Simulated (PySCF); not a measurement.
This PySCF input asks for the NMR shieldings of SMILES CO[CH2][GeH2][SeH], C2H8GeOSe; the geometry comes from GFN2-xTB.

```python
import basis_set_exchange as bse
import numpy as np
from pyscf import gto, dft
from pyscf.prop import nmr

atoms = """
C    -1.633364    1.245978    0.382810
O    -0.458488    0.633838   -0.085043
C    -0.286307   -0.687071    0.378788
Ge    1.394733   -1.232694   -0.534565
Se    3.035231    0.315268    0.004143
H    -1.636965    1.302855    1.478205
H    -1.654410    2.250670   -0.035410
H    -2.521629    0.693067    0.054367
H    -1.133831   -1.319168    0.090216
H    -0.206412   -0.711925    1.473295
H     1.871175   -2.609221   -0.126006
H     1.151569   -1.259902   -2.025301
H     2.074311    1.378792    0.048181
"""
names = dict.fromkeys(["C", "O", "Ge", "Se", "H"], "pcSseg-1")
basis = {el: gto.basis.parse(bse.get_basis(n, elements=[el], fmt="nwchem")) for el, n in names.items()}
mol = gto.M(atom=atoms, basis=basis, charge=0, verbose=0)
mf = dft.RKS(mol, xc="PBE0")
mf.grids.level = 2
mf.grids.alignment = dft.numint.BLKSIZE   # the property module wants whole blocks of grid points
mf.conv_tol = 1e-9
mf.kernel()

calc = nmr.RKS(mf)   # GIAO
C = mf.mo_coeff
Co = C[:, mf.mo_occ > 0]
resp = mf.gen_response(singlet=True, hermi=2)
def vind(x):   # induced exchange potential for any number of trial vectors
    d = np.einsum("pi,xij,qj->xpq", C, 2 * x.reshape(-1, C.shape[1], Co.shape[1]), Co, optimize=True)
    return np.einsum("xpq,pi,qj->xij", resp(d - d.transpose(0, 2, 1)), C, Co, optimize=True).ravel()
mo1, _ = nmr.rhf.solve_mo1(calc, with_cphf=vind)
sigma = calc.kernel(mo1)
for i, s in enumerate(sigma):   # ppm
    w = np.linalg.eigvalsh((s + s.T) / 2)
    print("%2d %-2s iso %8.1f  s11 %8.1f  s22 %8.1f  s33 %8.1f" % (i, mol.atom_pure_symbol(i), w.mean(), *w))
```

Problem. What are the results?

Solution. 
```
 0 C  iso    122.1  s11     90.5  s22     91.1  s33    184.7
 1 O  iso    330.5  s11    307.8  s22    335.3  s33    348.5
 2 C  iso    118.7  s11     86.2  s22    101.9  s33    167.8
 3 Ge iso   1436.5  s11   1314.6  s22   1447.5  s33   1547.4
 4 Se iso   2353.5  s11   2164.8  s22   2225.9  s33   2669.9
 5 H  iso     28.4  s11     24.3  s22     26.2  s33     34.9
 6 H  iso     27.8  s11     23.4  s22     25.0  s33     34.8
 7 H  iso     28.4  s11     24.4  s22     25.8  s33     35.0
 8 H  iso     28.2  s11     24.2  s22     27.5  s33     33.0
 9 H  iso     28.3  s11     24.1  s22     27.5  s33     33.4
10 H  iso     27.0  s11     20.0  s22     21.6  s33     39.4
11 H  iso     26.8  s11     19.5  s22     21.7  s33     39.2
12 H  iso     31.3  s11     18.8  s22     27.6  s33     47.4
```

These numbers come from an equivalent density-fitted implementation of the same equations, which agrees with the script to about 0.01 ppm for H and up to a few tenths of a ppm for heavy atoms, so last digits may differ.

Relativistic effects, spin–orbit coupling among them, are left out; they matter for Ge, Se and for the light atoms bonded to it.

Size and cost of the density-fitted run: 173 basis functions, 27 s wall time on 1 thread of an Arm Neoverse V1, shared host; peak memory 0.77 GiB.
